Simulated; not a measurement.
Task: Species: the nobelium ion No97+. Configuration: [He] 2s2 2p1 (the NIST ground configuration). Calculated with a radial shooting solver on a logarithmic mesh with Libxc functionals: scalar-relativistic Kohn-Sham, BLYP, spin-polarised, spherical densities, finite nucleus; open shells are filled with parallel spins first (spin-orbit coupling, left out, can overturn this in heavy ions); Fermi nuclear charge, rms radius 5.9 fm (estimated from 0.836 A^(1/3) + 0.57 fm). Some entries of the table are withheld. Estimate them.

orbital,occ.,eigenvalue (hartree),<r> (bohr),<r^2> (bohr^2)
1s up,1,(1),0.01158,0.0001915
1s down,1,(2),0.01158,0.0001914
2s up,1,(3),0.04734,0.002675
2s down,1,(4),0.04736,0.002678
2p up,1,-1311.258,0.04504,0.002480
2p down,0,-1308.727,0.04507,0.002484

Result: 
(1) 1s up eigenvalue (hartree): -6023.870
(2) 1s down eigenvalue (hartree): -6022.751
(3) 2s up eigenvalue (hartree): -1527.213
(4) 2s down eigenvalue (hartree): -1524.879

Time and hardware: the calculation behind this took 0.1 s (wall time) on one thread (processor not recorded).
